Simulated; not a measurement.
Results of a calculation; reference values are marked as such.
Kinetic energies: the exact non-interacting value of the Kohn-Sham orbitals and orbital-free approximations, as 100 (|E| - |E exact|)/|E exact|, negative where the magnitude is too small. Species: Kr [Kr]; Ne3+ [He] 2s2 2p3; Mc [Rn] 5f14 6d10 7s2 7p3. Level of theory: non-relativistic Kohn-Sham, exchange-only PBE, spin-polarised, spherical densities, point nucleus (a radial shooting solver on a logarithmic mesh with Libxc functionals). Every spin shell is full or empty, so the densities are truly spherical. Functionals are evaluated on that one density, not self-consistently.

functional,Kr,Ne3+,Mc
exact (hartree),2751.65,124.012,43581.9
Thomas-Fermi,-5.87,-8.63,-4.10
von Weizsacker,-53.66,-24.42,-68.68
TF + vW,+40.47,+66.94,+27.22
TF + vW/9,-0.72,-0.24,-0.62
TF + vW/5,+3.40,+6.48,+2.16
LC94,+0.04,+0.12,+0.04
APBEK,+0.11,+0.20,+0.05
revAPBEK,+0.33,+0.77,+0.16
Perdew 92,-0.71,-0.22,-0.62
Thakkar,-0.48,+0.11,-0.87
Pearson,-1.06,-2.77,-0.74
LKT,+21.77,+41.32,+13.89
PG1,+17.20,+34.76,+10.79
DePristo-Kress,-0.08,-0.51,-0.21
Ernzerhof,-0.38,+1.09,-0.45

Run times: 3 timed runs behind this took 0.13 to 0.54 s of wall time each, on one thread (processor not recorded).
